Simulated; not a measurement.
Fr, 87 electrons, occupied as [Rn] 6d1 (not the ground configuration). Calculated with a radial shooting solver on a logarithmic mesh with Libxc functionals: scalar-relativistic Kohn-Sham, PBE, spin-polarised, spherical densities, finite nucleus; open shells are filled with parallel spins first (spin-orbit coupling, left out, can overturn this in heavy ions); Fermi nuclear charge, rms radius 5.6951 fm.

Unscreened Slater integrals over Kohn-Sham orbitals (cm^-1). They are taken over the spin-up orbitals.

F0(6d,6d): 29467
F2(6d,6d): 13364
F4(6d,6d): 8273.8
F0(6d,6p): 40795
F2(6d,6p): 12159
G1(6d,6p): 10264
G3(6d,6p): 6246.5
F0(6d,6s): 41608
G2(6d,6s): 3831.4
F0(6d,5d): 42450
F2(6d,5d): 4420.1
F4(6d,5d): 1457.5
G0(6d,5d): 625.30
G2(6d,5d): 789.12
G4(6d,5d): 657.60
F0(6p,6p): 87553
F2(6p,6p): 47386
F0(6p,6s): 97064
G1(6p,6s): 59518
F0(6p,5d): 108200
F2(6p,5d): 34103
G1(6p,5d): 10990
G3(6p,5d): 9983.4
F0(6s,6s): 111890
F0(6s,5d): 132530
G2(6s,5d): 24335
F0(5d,5d): 191120
F2(5d,5d): 101080
F4(5d,5d): 68356

Derived for the open shells (J is the average intra-shell exchange parameter used in DFT+U). 6d: Racah B = F2/49 - 5 F4/441 = 178.9 cm^-1, C = 35 F4/441 = 656.7 cm^-1, C/B = 3.67, F4/F2 = 0.619, J = (F2 + F4)/14 = 1546 cm^-1.

Run time: the calculation behind this took 0.29 s (wall time) on one thread (processor not recorded).
